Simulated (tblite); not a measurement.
C₇H₁₄Si.
SMILES with atom numbers: `[CH3:1][C:2]([CH3:3])([CH3:4])[SiH2:5][CH:6]1[CH:7]=[CH:8]1` (hydrogens: H9, H10, H11 on C1; H12, H13, H14 on C3; H15, H16, H17 on C4; H18, H19 on Si5; H20 on C6; H21 on C7; H22 on C8)

Geometry (GFN2-xTB, Å), atoms numbered from 1 in this order:
```
atom  x, y, z in Å
C1    -0.9073   -0.6614    1.3159
C2    -0.9834    0.2469    0.0878
C3    -2.3473    0.0620   -0.5763
C4    -0.8502    1.7012    0.5409
Si5    0.4064   -0.1985   -1.1589
C6     2.1055   -0.0170   -0.3574
C7     2.8019   -1.1886    0.3018
C8     3.2887   -0.8269   -0.8398
H9    -1.0024   -1.7071    1.0295
H10    0.0402   -0.5321    1.8347
H11   -1.7109   -0.4276    2.0151
H12   -3.1496    0.3047    0.1210
H13   -2.4815   -0.9663   -0.9053
H14   -2.4450    0.7105   -1.4441
H15   -1.6472    1.9579    1.2393
H16    0.1018    1.8673    1.0407
H17   -0.9138    2.3788   -0.3083
H18    0.3075    0.6920   -2.3247
H19    0.2390   -1.5921   -1.5928
H20    2.3416    0.9686    0.0497
H21    2.8026   -1.8192    1.1561
H22    3.9930   -0.9336   -1.6265
```

Level: GFN2-xTB in tblite, geometry and Hessian alike; calculated harmonic values, unscaled, isolated species. The method is semi-empirical: single wavenumbers can be off by several per cent or more. Modes of hydrogen on silicon can be 10 to 20 % off. One conformer, not necessarily the lowest.

Harmonic wavenumbers (cm⁻¹): 32.6, 41.3, 101.5, 209.9, 221.1, 230.6, 254.0, 261.5, 265.8, 284.2, 372.7, 375.9, 395.5, 500.0, 589.0, 614.8, 657.3, 684.0, 729.7, 767.5, 776.8, 813.9, 892.8, 921.7, 929.4, 965.5, 973.6, 974.0, 1029.4, 1034.3, 1035.3, 1189.0, 1224.6, 1225.1, 1238.8, 1297.2, 1410.5, 1412.1, 1432.9, 1500.9, 1501.5, 1502.5, 1515.4, 1516.0, 1519.8, 1779.9, 2202.5, 2215.7, 2912.2, 2990.7, 2991.7, 2998.1, 3016.2, 3021.9, 3024.7, 3027.8, 3029.9, 3031.4, 3222.3, 3247.9.

A = 3197, B = 974.1, C = 927.0 MHz; mass 126.086 u (most abundant isotopes); point group C1, symmetry number 1.

Task: Zero-point energy?

Result: Half the sum of the wavenumbers: 40067 cm⁻¹ = 114.56 kcal/mol.

Task: Entropy at 200 K, 1 bar (ideal gas, RRHO, classical rotation)?

Result: Translation 38.45, rotation 27.91, vibration 22.25: S = 88.6 cal/(mol K).

Task: And Cp and H(200 K) − H(0)?

Result: Cp = 32.32 cal/(mol K), of which vibrations give 24.37 (their classical limit is 60 R = 119.2); H(200 K) − H(0) = 3.97 kcal/mol without the zero-point energy, 2.38 from vibrations.

Task: Blend soft modes into free rotors: weight 1/[1 + (100 cm⁻¹/ν̃)⁴] for the oscillator and the rest for a rotor with moment μB/(μ + B), μ = h/(8π²ν), B = 10⁻⁴⁴ kg m². What vibrational entropy results?

Result: 19.92 cal/(mol K) in place of 22.25, which changes −T·S at 200 K by +0.47 kcal/mol.

Task: Which modes carry the vibrational entropy at 200 K?

Result: 32.6 cm⁻¹: 4.87; 41.3 cm⁻¹: 4.41; 101.5 cm⁻¹: 2.66; 209.9 cm⁻¹: 1.35; 221.1 cm⁻¹: 1.26; 230.6 cm⁻¹: 1.19 cal/(mol K); the other 54 give 6.51 together.

Hindered rotation and anharmonicity are outside this model. Other conformers, if any are populated, would add a mixing term that is left out. The structure is chiral; the term R ln 2 for an equal mix with its mirror image is left out.

Timing: the GFN2-xTB harmonic vibrations run behind this (22 atoms in its input) took 0.87 s on one thread of Arm Neoverse V2, with a peak memory of 0.18 GiB. The host was shared, so the time is rough.
